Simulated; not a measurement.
Results of a calculation; reference values are marked as such.
Species: Zn III. Configuration: [Ar] 3d10. Level of theory: non-relativistic Kohn-Sham, exchange-only PBE, spin-polarised, spherical densities, point nucleus (a radial shooting solver on a logarithmic mesh with Libxc functionals).

Unscreened Slater integrals over Kohn-Sham orbitals (eV). They are taken over the spin-up orbitals.

| integral | value |
|---|---|
| F0(3d,3d) | 28.937 |
| F2(3d,3d) | 13.135 |
| F4(3d,3d) | 8.1241 |
| F0(3d,3p) | 31.288 |
| F2(3d,3p) | 14.588 |
| G1(3d,3p) | 17.999 |
| G3(3d,3p) | 10.884 |
| F0(3d,3s) | 31.772 |
| G2(3d,3s) | 13.552 |
| F0(3d,2p) | 41.070 |
| F2(3d,2p) | 8.0093 |
| G1(3d,2p) | 6.0577 |
| G3(3d,2p) | 3.4459 |
| F0(3p,3p) | 34.264 |
| F2(3p,3p) | 17.081 |
| F0(3p,3s) | 34.821 |
| G1(3p,3s) | 23.005 |
| F0(3p,2p) | 46.669 |
| F2(3p,2p) | 9.3198 |
| G0(3p,2p) | 3.5668 |
| G2(3p,2p) | 3.7689 |
| F0(3s,3s) | 35.430 |
| F0(3s,2p) | 47.272 |
| G1(3s,2p) | 3.8421 |
| F0(2p,2p) | 124.39 |
| F2(2p,2p) | 58.834 |

The calculation behind this took 0.13 s of wall time on one thread (processor not recorded).
